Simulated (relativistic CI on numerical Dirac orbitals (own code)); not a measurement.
Radial Dirac CI calculation of Cn⁺.

Command:

```sh
python run_levels.py task.json out
```

Input:

```
atom Cn  Z=112  charge=1  electrons=111
nucleus A=285  rms_radius_fm=5.4644
hamiltonian dirac-coulomb  breit=on  qed=on  c_scale=1
orbitals kli  potential=per-configuration
slater_scale 1
correlation none
mixing on
grid step=0.0125 r_max=80.9
scf mixing=0.4 start=green max_iterations=150 tolerance=1e-10 node_fill=0.05
configurations
  [Rn] 5f14 6d10 7s
  [Rn] 5f14 6d9 7s2
end
```

Output:

```
SCF 1: [Rn] 5f14 6d10 7s
 iter      energy (Ha)   residual   last orbital (Ha)
    1    -47294.587908   3.13e+00     -1.48862
    2    -47339.852285   1.43e+00     -0.87113
    3    -47345.096999   5.92e-01     -0.80715
    4    -47346.254060   1.08e-01     -0.84245
    5    -47346.278470   2.94e-02     -0.83084
    6    -47346.287042   3.56e-03     -0.82963
    7    -47346.288317   6.56e-04     -0.83152
    8    -47346.288328   3.35e-04     -0.83147
    9    -47346.288326   4.35e-05     -0.83135
   10    -47346.288321   1.94e-06     -0.83135
   11    -47346.288321   3.54e-07     -0.83135
   12    -47346.288321   1.39e-07     -0.83135
   13    -47346.288321   5.80e-09     -0.83135
   14    -47346.288321   4.22e-09     -0.83135
   15    -47346.288321   1.33e-10     -0.83135
   16    -47346.288321   7.51e-11     -0.83135
SCF 2: [Rn] 5f14 6d9 7s2
 iter      energy (Ha)   residual   last orbital (Ha)
    1    -47295.572076   3.12e+00     -1.48862
    2    -47339.842661   1.43e+00     -0.88491
    3    -47345.150359   5.79e-01     -0.79339
    4    -47346.087017   2.67e-01     -0.84871
    5    -47346.276286   3.10e-02     -0.86267
    6    -47346.291785   8.71e-03     -0.87335
    7    -47346.293097   2.03e-03     -0.87555
    8    -47346.293588   2.79e-04     -0.87687
    9    -47346.293701   3.25e-04     -0.87714
   10    -47346.293657   8.46e-06     -0.87706
   11    -47346.293658   8.74e-07     -0.87707
   12    -47346.293658   5.37e-07     -0.87708
   13    -47346.293658   1.16e-08     -0.87708
   14    -47346.293658   6.00e-09     -0.87708
   15    -47346.293658   8.44e-10     -0.87708
   16    -47346.293658   1.66e-10     -0.87708
   17    -47346.293658   3.30e-11     -0.87708
orbital energies (Ha): 5f5/2 -3.2662  5f7/2 -3.0380  6s -5.4558  6p1/2 -4.0495  6p3/2 -2.4530  6d3/2 -0.8922  6d5/2 -0.7720  7s -0.8314
configuration averages (Ha): Dirac-Coulomb, Breit, QED
  6d10 7s                     -47346.288321   79.793453   57.194944
  6d9 7s2                     -47346.293658   79.794990   57.197629
levels: no., configuration, term, J, E (cm-1), weight
   1 6d9 7s2                2D   5/2              0.0  1.00
   2 6d10 7s                2S   1/2           9493.6  1.00
   3 6d9 7s2                2D   3/2          23122.1  1.00
lowest total energy -47209.343180 Ha
end: converged
```

Against the reference input this run has: nuclear radius 5.4644 fm, SCF tolerance 1e-10, end of the grid at 80.9 bohr. The reference run ends at -47191.070559 Ha with Breit and QED terms. With a changed speed of light or nuclear radius the levels are not those of the real ion, and the QED model is not rescaled.

With so few configurations and no correlation the model can put configurations in the wrong order. Terms and fine structure of an open d or f shell near neutrality can be off by tens of per cent either way.

Run time about 0.4 s of CPU on one thread of Intel Xeon Platinum 8488C (shared host).
